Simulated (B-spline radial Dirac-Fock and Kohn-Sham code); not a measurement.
# Elastic scattering of 34.3 keV electrons by atomic hassium

Method: relativistic (Dirac) partial waves in the static field of the Dirac-Fock atom with Furness-McCarthy exchange, without polarisation or absorption potentials. Computed with a radial finite-basis atomic code.

```
θ (°)  dσ/dΩ (a₀²/sr)  Sherman function
    5            10.6             0.000
   10            1.31             0.003
   15           0.378             0.005
   20           0.155             0.000
   25          0.0806            -0.013
   30          0.0471            -0.030
   35          0.0296            -0.041
   40          0.0195            -0.037
   45          0.0134            -0.012
   50         0.00942             0.035
   55         0.00682             0.102
   60         0.00507             0.178
   65         0.00386             0.252
   70         0.00302             0.305
   75         0.00242             0.321
   80         0.00201             0.287
   85         0.00172             0.196
   90         0.00154             0.058
   95         0.00143            -0.108
  100         0.00138            -0.274
  105         0.00137            -0.416
  110         0.00141            -0.520
  115         0.00147            -0.582
  120         0.00155            -0.606
  125         0.00164            -0.601
  130         0.00175            -0.574
  135         0.00185            -0.532
  140         0.00196            -0.481
  145         0.00206            -0.424
  150         0.00216            -0.364
  155         0.00224            -0.304
  160         0.00231            -0.242
  165         0.00237            -0.181
  170         0.00241            -0.121
  175         0.00244            -0.060
```

The total elastic cross section is 2.05 a₀², the first transport cross section 0.0416 a₀² and the second, weighted with (3/2) sin²θ, 0.0742 a₀². The mean deflection is ⟨1 − cos θ⟩ = 0.0203, and 0.52 % of the collisions scatter beyond 90°.

On this grid of angles the cross section has a minimum near 105°.
